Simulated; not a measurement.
Values are calculated unless marked as measured or tabulated.
Ionisation ladder of mercury, from Hg I to Hg III. Each ion is in the ground configuration listed by NIST, and IE = E(next ion) - E(this ion). Code: a radial shooting solver on a logarithmic mesh with Libxc functionals. Model: scalar-relativistic Kohn-Sham, r2SCAN, spin-polarised, spherical densities, finite nucleus; open shells are filled with parallel spins first (spin-orbit coupling, left out, can overturn this in heavy ions); meta-GGA in the generalised Kohn-Sham scheme; Fermi nuclear charge, rms radius 5.4648 fm.

\begin{tabular}{lrrrrrrrrr}
species & configuration & E (hartree) & IE, Delta-SCF (eV) & -e(HOMO) (eV) & HOMO & <r> HOMO (bohr) & IE, NIST (eV) & kind & error (eV) \\ \hline
Hg I & [Hg] & -19620.2429 & 10.370 & 7.038 & 6s & 2.67 & 10.438 & exp. & -0.067 \\
Hg II & [Xe] 4f14 5d10 6s1 & -19619.8618 & 19.091 & 15.405 & 6s up & 2.48 & 18.757 & exp. & +0.334 \\
Hg III & [Xe] 4f14 5d10 & -19619.1602 & 35.578 & 29.048 & 5d & 1.43 & 34.49 & exp. & +1.088 \\
\end{tabular}

Reference values: NIST Atomic Spectra Database (measured). The ionisation energy per charge of the ion left behind rises most, in proportion, at Hg III ([Xe] 4f14 5d10), from 9.546 to 11.859 eV. Against the entries that are not theoretical the mean signed error is +1.4 % and the largest +3.2 %. Open shells are spherical and high-spin; term and fine-structure splittings are not resolved. Spin-orbit splitting is averaged out at the scalar-relativistic level.

Cost: 4 timed runs behind this took 0.23 to 3 s of wall time each, on one thread (processor not recorded).
